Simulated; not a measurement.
Question: Species: the protactinium ion Pa33+. Configuration: [Kr] 4d10 4f12. Calculated with a radial shooting solver on a logarithmic mesh with Libxc functionals: scalar-relativistic Kohn-Sham, PBE, spin-polarised, spherical densities, finite nucleus; open shells are filled with parallel spins first (spin-orbit coupling, left out, can overturn this in heavy ions); Fermi nuclear charge, rms radius 5.6995 fm. Some entries of the table are withheld. Estimate them.

orbital,occ.,eigenvalue (eV),<r^2> (bohr^2),<1/r> (bohr^-1)
1s down,1,-113957.9,0.0002701,120.2
1s up,1,-113957.9,0.0002701,120.2
2s up,1,-22075.73,0.004038,28.34
2s down,1,-22075.64,0.004038,28.34
2p up,3,-18596.81,0.003588,23.83
2p down,3,-18596.72,0.003587,23.83
3s up,1,-6317.728,0.02578,10.48
3s down,1,-6315.228,0.02576,10.48
3p up,3,-5347.338,0.02748,9.205
3p down,3,-5344.700,0.02746,9.208
3d up,5,-4491.846,0.02282,8.553
3d down,5,-4489.809,0.02280,8.556
4s up,1,-2320.330,0.1159,4.646
4s down,1,-2316.632,0.1160,4.643
4p up,3,-1995.675,(1),4.129
4p down,3,-1992.225,(2),4.126
4d up,5,-1666.636,0.1410,3.769
4d down,5,-1663.228,0.1412,3.765
4f up,7,-1322.648,0.1312,3.472
4f down,5,-1318.775,0.1316,3.468

Answer: 
(1) 4p up <r^2> (bohr^2): 0.1328
(2) 4p down <r^2> (bohr^2): 0.1330

Time and hardware: the run behind this took 0.22 s of wall time on one thread (processor not recorded).
